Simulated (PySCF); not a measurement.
Choosing a molecule for a target property.

Species are written as SMILES; each is one conformer at its optimised geometry, gas phase, non-relativistic unless stated; the electronic structure was computed with PySCF and density fitting.

Dipoles, sizes and rotational constants follow the conformer. The torsions of the flexible species, by atom-mapped SMILES:
- `[CH2:1]=[C:2]1[CH2:3][C@:4]([C:5]#[N:6])([CH:7]([F:8])[F:9])[C:10]1=[CH2:11]`: C3–C4–C7–F8 -51°
- `[CH:1]1=[CH:2][C:3]([c:4]2[cH:5][cH:6][cH:7][cH:8][n:9]2)=[CH:10][SiH2:11]1`: C2–C3–C4–C5 180°
- `[CH3:1][S:2][c:3]1[cH:4][cH:5][c:6]2[s:7][n:8][n:9][c:10]2[cH:11]1`: C1–S2–C3–C4 180°
- `[SiH3:1][C:2]1=[CH:3][SiH2:4][C@H:5]1[CH2:6][CH2:7][Cl:8]`: Si4–C5–C6–C7 -71°, C5–C6–C7–Cl8 -64°
- `[CH2:1]=[C:2]([CH2:3][CH:4]([F:5])[F:6])[C@H:7]([F:8])[C:9]#[N:10]`: C1–C2–C3–C4 -94°, C2–C3–C4–F5 175°, C1–C2–C7–F8 8°
- `[CH3:1][CH2:2][PH+:3]([CH2:4][CH3:5])[CH2:6][S:7][CH3:8]`: C1–C2–P3–C4 -67°, C2–P3–C4–C5 172°, C2–P3–C6–S7 -65°, P3–C6–S7–C8 -92°

The conformers of `FC(F)=C(F)[C@H]1CC=NC1` and `FC(F)OC1SCCCS1` aren't listed.

(1) Wanted: smallest rotational constant between 0.5 GHz and 0.76 GHz (GFN2-xTB) and dipole moment below 3.2 D (PBE0/pcSseg-1), at GFN2-xTB geometries. Which candidate meets both?
A. `[SiH3]C1=C[SiH2][C@H]1CCCl`
B. `CSc1ccc2snnc2c1`
C. `c1cccnc1C1C=C[SiH2]C=1`
D. `C=C1C[C@](C#N)(C(F)F)C1=C`
E. `C=C(CC(F)F)[C@H](F)C#N`

(2) Wanted: HOMO–LUMO gap above 7 eV (PBE0/pcSseg-1) and HOMO energy below -7.3 eV (PBE0/pcSseg-1), at GFN2-xTB geometries. Which candidate meets both?
A. `FC(F)OC1SCCCS1`
B. `[SiH3]C1=C[SiH2][C@H]1CCCl`
C. `C=C1C[C@](C#N)(C(F)F)C1=C`
D. `CC[PH+](CC)CSC`
E. `C1C=NC[C@H]1C(=C(F)F)F`
F. `C1=CC(c2ccccn2)=C[SiH2]1`
G. `C=C(CC(F)F)[C@H](F)C#N`

Answers

(1) A. Computed values:
| species | smallest rotational constant | dipole moment |
| --- | --- | --- |
| CSc1ccc2snnc2c1 | 0.403 GHz | 2.98 D |
| c1cccnc1C1C=C[SiH2]C=1 | 0.461 GHz | 2.14 D |
| [SiH3]C1=C[SiH2][C@H]1CCCl | 0.533 GHz | 1.89 D |
| C=C(CC(F)F)[C@H](F)C#N | 0.714 GHz | 3.69 D |
| C=C1C[C@](C#N)(C(F)F)C1=C | 0.813 GHz | 3.44 D |

(2) G. Computed values:
```
                   species  HOMO–LUMO gap  HOMO energy
  C1=CC(c2ccccn2)=C[SiH2]1        4.55 eV     -6.45 eV
 C=C1C[C@](C#N)(C(F)F)C1=C        5.56 eV     -7.41 eV
            FC(F)OC1SCCCS1        6.59 eV     -6.60 eV
            CC[PH+](CC)CSC        6.81 eV    -10.72 eV
[SiH3]C1=C[SiH2][C@H]1CCCl        6.93 eV     -7.65 eV
    C1C=NC[C@H]1C(=C(F)F)F        7.04 eV     -7.12 eV
    C=C(CC(F)F)[C@H](F)C#N        7.60 eV     -8.52 eV
```

Cost: 8 timed runs behind this (PBE0/pcSseg-1 NMR shielding; inputs of 16 to 24 atoms) needed 29 s to 2.3 min of wall time each (median 49 s), on one thread of various AMD EPYC and Arm Neoverse processors (where recorded). Some hosts were shared with other jobs.
